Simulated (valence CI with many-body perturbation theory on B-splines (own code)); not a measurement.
The numbers below are computed, except where a source is named.
## Lr87+: magnetic and hyperfine properties of the levels

Level of theory: configuration interaction combined with many-body perturbation theory (CI+MBPT): six valence electrons over a frozen Dirac-Fock core [Ne], radial functions for each j: 9 s, 9 p, 8 d, 6 f, 3 g, 1 h, with the one-electron correlation potential Σ1, the two-electron term Σ2, the three-electron term Σ3, Breit, model QED; selected CI, second order for the rest, scaled by the run's own slope (own B-spline code, finite nucleus).

No measured spectrum was set against this ion. As an estimate, large intervals hold to a few tenths of a per cent, small ones and those within an open d or f shell to about a per cent. Among the levels kept, up to 1400 cm⁻¹ of a level comes from second order outside the variational space, and about a tenth of that is noise between levels of different J, which matters for small intervals.

A/g_I is the dipole constant over the nuclear g factor μ/I (μ in nuclear magnetons, uniformly magnetised nucleus), B/Q the quadrupole constant per barn. Both hold the static response of the core; the bare values leave it out. Large factors of s and p1/2 electrons are usually good to 5 to 10 %; those of open d and f shells near neutrality can be off by tens of per cent, and small factors of p3/2, d and f electrons come from cancelling terms and can be off by a factor of two or in sign, in half-filled shells by more. B is blank for J = 1/2, where it vanishes, and for nearly pure S terms. Energies count from the lowest level. Levels with J = 0 are left out.

Levels are named by their leading jj configuration (3d3/2^4 stands for four electrons in 3d with j = 3/2), which in mixed levels can hold well under half, so a name can repeat and another be missing. Letters in brackets count levels of one name in rising energy.

```
                             Level  E (× 10³ cm⁻¹)      g  A/g_I (MHz)  A/g_I bare  B/Q (MHz/b)  B/Q bare
        (3s^2 3p1/2^2 3p3/2^2) J=2            0.00  1.309       680000      674000        41900     41400
    (3s^2 3p1/2^2 3p3/2 3d3/2) J=2          2925.6  1.033       523000      528000        -7530     -7200
    (3s^2 3p1/2^2 3p3/2 3d3/2) J=3          3034.3  1.048       521000      526000      1750000   1740000
    (3s^2 3p1/2^2 3p3/2 3d3/2) J=1          3040.3  1.055       516000      521000      -705000   -702000
    (3s^2 3p1/2^2 3p3/2 3d5/2) J=4          5932.0  1.227       338000      341000      1740000   1730000
        (3s^2 3p1/2^2 3d3/2^2) J=2          5980.4  0.759       368000      384000         3410      3630
    (3s^2 3p1/2^2 3p3/2 3d5/2) J=2          6048.7  1.197       183000      190000      -991000   -980000
    (3s^2 3p1/2^2 3p3/2 3d5/2) J=3          6256.0  1.205       296000      299000      -175000   -170000
    (3s^2 3p1/2^2 3p3/2 3d5/2) J=1          6406.4  1.061      -270000     -252000       221000    221000
    (3s^2 3p1/2^2 3d3/2 3d5/2) J=3          9062.2  1.057       203000      213000        68500     68500
    (3s^2 3p1/2^2 3d3/2 3d5/2) J=2          9195.2  1.146       156000      164000      -133000   -137000
    (3s^2 3p1/2^2 3d3/2 3d5/2) J=4          9237.0  1.030       223000      234000       506000    514000
    (3s^2 3p1/2^2 3d3/2 3d5/2) J=1          9273.1  1.482       -36500      -34900        96400     97700
        (3s^2 3p1/2^2 3d5/2^2) J=4           12244  1.169       138000      145000       210000    213000
        (3s^2 3p1/2^2 3d5/2^2) J=2           12370  1.181       137000      145000      -142000   -143000
          (3s^2 3p1/2 3p3/2^3) J=1           14918  1.477     -2640000    -2590000      -758000   -751000
          (3s^2 3p1/2 3p3/2^3) J=2           15020  1.133      4020000     3960000     -1560000  -1550000
          (3s 3p1/2^2 3p3/2^3) J=2           17478  1.417      8180000     8050000     -1350000  -1340000
(3s^2 3p1/2 3p3/2^2 3d3/2) J=1 [a]           17610  1.145     -3730000    -3660000      -436000   -433000
(3s^2 3p1/2 3p3/2^2 3d3/2) J=2 [a]           17709  1.034      1820000     1800000      -726000   -719000
(3s^2 3p1/2 3p3/2^2 3d3/2) J=3 [a]           17794  1.036      1840000     1830000        92700     94800
(3s^2 3p1/2 3p3/2^2 3d3/2) J=1 [b]           17811  1.074      1500000     1490000      -403000   -399000
    (3s^2 3p1/2 3p3/2^2 3d3/2) J=4           17863  1.022      2230000     2210000       281000    287000
(3s^2 3p1/2 3p3/2^2 3d3/2) J=2 [b]           18059  0.770      3610000     3580000       919000    917000
(3s^2 3p1/2 3p3/2^2 3d3/2) J=3 [b]           18244  1.140      -174000     -160000       135000    136000
(3s^2 3p1/2 3p3/2^2 3d3/2) J=2 [c]           18382  1.241      1880000     1860000      -241000   -242000
(3s^2 3p1/2 3p3/2^2 3d3/2) J=1 [c]           18469  1.232      -717000     -696000       908000    901000
(3s^2 3p1/2 3p3/2^2 3d3/2) J=1 [d]           18653  1.059     -3420000    -3340000      -720000   -711000
(3s 3p1/2^2 3p3/2^2 3d3/2) J=2 [a]           20226  1.366      6720000     6610000      -463000   -464000
(3s 3p1/2^2 3p3/2^2 3d3/2) J=1 [a]           20270  1.665      5790000     5700000      -321000   -317000
    (3s 3p1/2^2 3p3/2^2 3d3/2) J=3           20347  1.263      5360000     5290000        14100     11000
    (3s 3p1/2^2 3p3/2^2 3d3/2) J=4           20393  1.182      4750000     4680000       435000    438000
(3s 3p1/2^2 3p3/2^2 3d3/2) J=1 [b]           20550  1.049      3160000     3120000         5940      3700
    (3s^2 3p1/2 3p3/2 3d3/2^2) J=2           20586  0.844      1100000     1100000      -964000   -955000
(3s^2 3p1/2 3p3/2^2 3d5/2) J=4 [a]           20668  1.286      -899000     -879000       378000    379000
```

The run behind this needed 8.7 min of wall time on one thread of Intel Xeon at 2.3 GHz. The host was shared with other jobs.
